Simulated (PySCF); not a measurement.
Spinor energies of Am⁵⁸⁺ (americium, charge +58)

Start: [Kr] 4d1; 4d5/2 filled at m_j = +5/2. Calculated with PySCF 2.14 in an uncontracted even-tempered set (16 s from 9.9 bohr⁻², ratio 2.8; 14 p from 13 bohr⁻², ratio 2.8; 9 d from 13 bohr⁻², ratio 2.8; 3 f from 46 bohr⁻², ratio 3): generalised Hartree-Fock with the X2C-1e Hamiltonian and a Gaussian nucleus; one run each with spin-orbit coupling (SO) screened by Boettger's factors, then bare. This is a chosen level, not necessarily the ground level.

```csv
spinor shell,electrons,"ε, screened SO (eV)","ε, bare SO (eV)",weight of nominal j (bare SO),"rms radius, bare SO (bohr)"
1s1/2,2,-129047.7,-129042.6,1.000,0.0145
2s1/2,2,-27296.5,-27294.8,1.000,0.0589
2p1/2,2,-26450.3,-26548.5,1.000,0.0490
2p3/2,4,-21950.5,-21927.1,1.000,0.0591
3s1/2,2,-9393.3,-9392.8,1.000,0.149
3p1/2,2,-9019.7,-9042.8,1.000,0.141
3p3/2,4,-7923.6,-7917.8,1.000,0.160
3d3/2,4,-7359.1,-7375.5,1.000,0.137
3d5/2,6,-7140.8,-7130.8,1.000,0.142
4s1/2,2,-4395.1,-4395.0,1.000,0.312
4p1/2,2,-4230.2,-4237.8,1.000,0.303
4d5/2,1,-3568.1,-3564.7,1.000,0.322
```

Task: Where does 4p3/2 lie, and what is the 4p spin-orbit splitting (bare SO)?

Result: At -3871.3 eV, 366.48 eV above 4p1/2.

| quantity | screened SO | bare SO |
| --- | --- | --- |
| E (hartree) | -27772.39693 | -27777.91940 |
| M_J | 5/2 | 5/2 |
| ⟨J²⟩ | 8.750 | 8.750 |
| ⟨L²⟩ | 6.250 | 6.264 |
| ⟨S²⟩ | 1.000 | 1.014 |

Each row is a mean over spinors that exchange with the open shell spreads.

Breit and QED terms are absent; they matter most for the inner s and p1/2 levels.

Densities and radii are taken from the X2C orbitals without a picture-change correction, which distorts them close to the nucleus.
